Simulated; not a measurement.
Results of a calculation; reference values are marked as such.
Species: Hg71+. Configuration: [He] 2p5 3p2 (not the ground configuration).

Code: a radial shooting solver on a logarithmic mesh with Libxc functionals. Model: Dirac Kohn-Sham, PBE, spin-unpolarised, spherical densities, finite nucleus; open shells are shared between the two j in proportion to 2j + 1; Fermi nuclear charge, rms radius 5.4648 fm.

Energy parts (Ry):
part                       energy
total                 -23041.6664
kinetic                27336.8874
electron-nucleus      -51399.9083
Hartree                 1264.2323
exchange-correlation    -242.8777

Orbitals (lengths in bohr, moments of r in powers of bohr; r(max) is where P^2 peaks; r(90%) holds 90 % of the orbital's charge):
| orbital | occ. | eigenvalue (Ry) | <r^2> | <r> | r(max) | r(90%) | small-component weight |
|---|---|---|---|---|---|---|---|
| 1s1/2 | 2 | -6665.491 | 0.0003791 | 0.01656 | 0.01021 | 0.0303 | 9.28e-02 |
| 2s1/2 | 0 | -1585.473 | 0.005441 | 0.06751 | 0.05847 | 0.106 | 2.23e-02 |
| 2p1/2 | 1.66667 | -1556.000 | 0.003801 | 0.05525 | 0.04277 | 0.0919 | 2.23e-02 |
| 2p3/2 | 3.33333 | -1403.260 | 0.004868 | 0.06340 | 0.04997 | 0.102 | 2.00e-02 |
| 3p1/2 | 0.666667 | -651.0442 | 0.02622 | 0.1500 | 0.1425 | 0.224 | 9.09e-03 |
| 3p3/2 | 1.33333 | -608.0239 | 0.03036 | 0.1619 | 0.1549 | 0.240 | 8.46e-03 |
| 3d3/2 | 0 | -596.7193 | 0.02159 | 0.1368 | 0.1164 | 0.208 | 8.29e-03 |
| 3d5/2 | 0 | -586.0628 | 0.02270 | 0.1407 | 0.1199 | 0.213 | 8.13e-03 |

The highest occupied level is 3p3/2 at -8272.6 eV. The configuration is held as typed, so some empty levels lie below it. The density falls to 0.001 e/bohr^3 at r = 0.48 bohr.

Time and hardware: the calculation behind this took 0.06 s (wall time) on one thread (processor not recorded).
